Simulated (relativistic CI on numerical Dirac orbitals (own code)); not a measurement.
**Inner-shell lines of Pb57+**

Method of calculation: Dirac-Coulomb-Breit CI, orbitals from a KLI potential per configuration, model QED, valence Slater integrals scaled by 0.9 (own radial code, finite nucleus).

CI space (outside the closed core 1s2 2s2 3s2 3p6): 2p6 3d7, 2p5 3d8, 2p5 3d7 4s. Levels of other configurations are missing.

The table holds the strongest lines. The upper levels have an inner-shell vacancy. Auger decay, open to those above the ionisation limit, is not computed, and radiative decays to configurations outside the model are missing too. Absolute energies can be off by a few tenths of a per cent, and at this charge the scaling can make term splittings too narrow, so close lines can change order. LS names give the leading component, which can be well under half, for lower levels too. Brackets number the levels in order of energy.

```tsv
E (eV)	Upper	Lower	A (s⁻¹)	gA (s⁻¹)
10768.1	2p5 3d8 4G°_9/2 [29]	2p6 3d7 4F_9/2 [5]	6.70e+14	6.70e+15
10773.7	2p5 3d8 2G°_7/2 [36]	2p6 3d7 2F_7/2 [10]	1.28e+15	1.02e+16
10778.5	2p5 3d8 2H°_11/2 [33]	2p6 3d7 2H_11/2 [8]	8.58e+14	1.03e+16
10778.8	2p5 3d8 2F°_5/2 [43]	2p6 3d7 2D_3/2 [12]	1.13e+15	6.77e+15
10779.3	2p5 3d8 4F°_9/2 [23]	2p6 3d7 4F_9/2 [1]	2.03e+15	2.03e+16
10780.9	2p5 3d8 4F°_7/2 [30]	2p6 3d7 4F_7/2 [4]	1.01e+15	8.10e+15
10785.0	2p5 3d8 2D°_5/2 [26]	2p6 3d7 2D_5/2 [3]	2.03e+15	1.22e+16
10787.4	2p5 3d8 2D°_5/2 [46]	2p6 3d7 2G_7/2 [17]	1.82e+15	1.09e+16
10787.7	2p5 3d8 2P°_3/2 [48]	2p6 3d7 2D_5/2 [18]	2.43e+15	9.71e+15
10787.8	2p5 3d8 2G°_7/2 [45]	2p6 3d7 2H_9/2 [15]	2.21e+15	1.77e+16
10791.9	2p5 3d8 2D°_3/2 [41]	2p6 3d7 2F_5/2 [11]	1.64e+15	6.55e+15
10792.2	2p5 3d8 2P°_3/2 [28]	2p6 3d7 2D_5/2 [3]	2.69e+15	1.08e+16
10793.8	2p5 3d8 4D°_3/2 [44]	2p6 3d7 4F_5/2 [13]	1.54e+15	6.15e+15
10794.7	2p5 3d8 2G°_9/2 [39]	2p6 3d7 2H_11/2 [8]	2.94e+15	2.94e+16
10794.9	2p5 3d8 2P°_3/2 [27]	2p6 3d7 2P_3/2 [2]	1.45e+15	5.82e+15
10796.0	2p5 3d8 4S°_3/2 [40]	2p6 3d7 4P_5/2 [7]	2.97e+15	1.19e+16
10800.9	2p5 3d8 2G°_7/2 [38]	2p6 3d7 4F_9/2 [5]	2.49e+15	1.99e+16
10801.6	2p5 3d8 2F°_7/2 [25]	2p6 3d7 4F_9/2 [1]	3.35e+15	2.68e+16
10803.7	2p5 3d8 2F°_5/2 [43]	2p6 3d7 2F_7/2 [10]	1.19e+15	7.12e+15
10804.1	2p5 3d8 2D°_5/2 [37]	2p6 3d7 4F_7/2 [4]	1.61e+15	9.67e+15
12840.5	2p5 3d8 2F°_7/2 [83]	2p6 3d7 2D_5/2 [18]	1.22e+15	9.76e+15
12842.5	2p5 3d8 2P°_3/2 [84]	2p6 3d7 2D_5/2 [18]	1.75e+15	6.98e+15
12846.2	2p5 3d8 2P°_1/2 [55]	2p6 3d7 2D_3/2 [12]	2.82e+15	5.63e+15
12846.7	2p5 3d8 4D°_7/2 [49]	2p6 3d7 4P_5/2 [7]	1.18e+15	9.40e+15
12848.5	2p5 3d8 2G°_9/2 [50]	2p6 3d7 2H_11/2 [8]	1.99e+15	1.99e+16
12849.2	2p5 3d8 2F°_5/2 [52]	2p6 3d7 2F_7/2 [10]	1.71e+15	1.03e+16
12853.8	2p5 3d8 4D°_7/2 [49]	2p6 3d7 4F_9/2 [5]	8.34e+14	6.67e+15
12855.0	2p5 3d8 2H°_9/2 [81]	2p6 3d7 2H_9/2 [15]	1.32e+15	1.32e+16
12856.9	2p5 3d8 2G°_9/2 [50]	2p6 3d7 4F_9/2 [5]	9.54e+14	9.54e+15
12860.1	2p5 3d8 4D°_7/2 [49]	2p6 3d7 4F_7/2 [4]	9.26e+14	7.41e+15
12860.5	2p5 3d8 2D°_5/2 [82]	2p6 3d7 2G_7/2 [17]	1.90e+15	1.14e+16
12862.4	2p5 3d8 2D°_3/2 [152]	2p6 3d7 2D_3/2 [19]	3.22e+15	1.29e+16
12867.9	2p5 3d8 2F°_7/2 [83]	2p6 3d7 2G_7/2 [17]	7.65e+14	6.12e+15
12871.1	2p5 3d8 2F°_7/2 [83]	2p6 3d7 2H_9/2 [15]	1.75e+15	1.40e+16
12872.2	2p5 3d8 2D°_5/2 [82]	2p6 3d7 4F_5/2 [13]	1.14e+15	6.81e+15
```

Time and hardware: the calculation behind this took 0.35 s on one thread (processor not recorded).
